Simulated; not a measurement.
Isolated molecules relaxed with PBE0-D4/def2-TZVP; ΔE leaves out vibrations. CBS: MP2 limit from def2 TZ/QZ plus the TZ coupled-cluster correction, frozen cores. This one scheme is used for every species. Functionals use def2-TZVPP. B3LYP here is the variant with VWN-RPA as its local correlation; programs differ in this. Each species was taken in one conformer, which may not be the lowest.

`C[SiH2]N[SiH2]F` + `[SiH3]OP` → `C[SiH2]OP` + `F[SiH2]N[SiH3]`  (redistribution)

| level | ΔE (kJ/mol) | difference from CCSD(T)/CBS |
| --- | --- | --- |
| PBE-D4 | -2.8 | -0.3 |
| PBE0-D4 | -2.8 | -0.3 |
| B3LYP-D4 | -2.4 | 0.1 |
| ωB97X-V | -2.6 | -0.1 |
| ωB97M-V | -2.5 | 0.0 |
| B2PLYP | -2.1 | 0.4 |
| PBE | -2.6 | -0.1 |
| r2SCAN | -3.2 | -0.7 |
| HF/def2-TZVPP | -1.7 | 0.8 |
| MP2/def2-TZVPP | -2.3 | 0.2 |
| SCS-MP2/def2-TZVPP | -2.0 | 0.5 |
| CCSD(T)/def2-TZVPP | -2.4 | 0.1 |
| HF/def2-QZVPP | -1.7 | 0.8 |
| MP2/def2-QZVPP | -2.4 | 0.1 |
| SCS-MP2/def2-QZVPP | -2.1 | 0.4 |
| MP2/CBS(def2) | -2.4 | 0.1 |
| CCSD(T)/CBS | -2.5 | 0 |

Largest T1 diagnostic among the species: 0.012.

CCSD(T)/CBS has its own doubt, a few kJ/mol and more with outer-core shells, so smaller differences from it don't rank the levels.

Wall times of runs on species here (8 to 13 atoms): PBE-D4/def2-TZVPP single point (4 runs), 1.6 to 3.2 s each on 2 to 4 threads; PBE0-D4/def2-TZVP vibrational analysis (3 runs), 46 s to 1.8 min each on 2 to 4 threads, plus one NVIDIA H100 GPU for one of the runs. They ran on various AMD EPYC, Arm Neoverse and Intel Xeon processors. The hosts and some GPUs were shared, and the program was a development build.
